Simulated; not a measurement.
Fr, 87 electrons, occupied as [Rn] 7s1. Method: scalar-relativistic Kohn-Sham, HCTH/407, spin-polarised, spherical densities, point nucleus; open shells are filled with parallel spins first (spin-orbit coupling, left out, can overturn this in heavy ions); computed with a radial shooting solver on a logarithmic mesh with Libxc functionals.

Local quantities along the radius. ELF = 1/(1 + alpha^2) is the electron localisation function; alpha = (tau - tau_W)/tau_unif compares the Pauli kinetic energy density with that of the uniform gas (summed over spins). tau is taken from the large components.

r (bohr)	ELF	alpha
0.001546	0.999	0.02622
0.002146	0.999	0.03229
0.002979	0.998	0.04270
0.004135	0.996	0.06200
0.00574	0.990	0.1016
0.007969	0.964	0.1932
0.01106	0.846	0.4259
0.01536	0.522	0.9568
0.02132	0.334	1.411
0.02959	0.515	0.9712
0.04108	0.734	0.6023
0.05703	0.630	0.7658
0.07917	0.352	1.357
0.1099	0.581	0.8495
0.1526	0.677	0.6910
0.2118	0.302	1.519
0.294	0.614	0.7923
0.4081	0.661	0.7160
0.5665	0.316	1.471
0.7865	0.622	0.7799
1.092	0.523	0.9547
1.516	0.384	1.266
2.104	0.697	0.6596
2.921	0.538	0.9267
4.054	0.201	1.994
5.628	0.764	0.5551
7.813	0.996	0.06560
10.85	1.000	0.007410
15.06	1.000	0.0003904

On this mesh the ELF has minima near r = 0.021, 0.079, 0.21, 0.57, 1.3, 4.1 bohr, which separate the shells, and maxima near 0.041 (0.73), 0.13 (0.70), 0.35 (0.72), 0.93 (0.65), 2.5 (0.70).

The run behind this took 0.61 s on one thread of Arm Neoverse V2. The host was shared, so the time is rough.
